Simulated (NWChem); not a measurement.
# BAsH$_{6}$; SMILES of its parts B.[AsH3]

```xyz
8

B      0.0000     0.0000    -1.7093
H      0.0000     1.1892    -1.9771
H      1.0298    -0.5946    -1.9771
H     -1.0298    -0.5946    -1.9771
As     0.0000     0.0000     0.3415
H      1.1482     0.6580     1.0690
H     -0.0043    -1.3234     1.0690
H     -1.1440     0.6654     1.0690
```
Atoms are numbered in this order, from 1.

Program: NWChem. Pople sets run with spherical d functions. All runs use the structure optimised with PBE0/def2-SVP.

Question: Taking TPSS/6-311G** as the yardstick, which of these has the fewest basis functions while keeping “dipole (D)” within 0.05 D of it: TPSS/STO-3G; TPSS/6-31G*; TPSS/3-21G?

Answer: TPSS/6-31G*.
```json
[
 {"level": "TPSS/STO-3G", "basis functions": "29", "dipole (D)": "5.35"},
 {"level": "TPSS/3-21G", "basis functions": "43", "dipole (D)": "4.07"},
 {"level": "TPSS/6-31G*", "basis functions": "58", "dipole (D)": "3.85"},
 {"level": "TPSS/6-311G**", "basis functions": "98", "dipole (D)": "3.82"}
]
```

The yardstick is one finite set, not the basis-set limit.
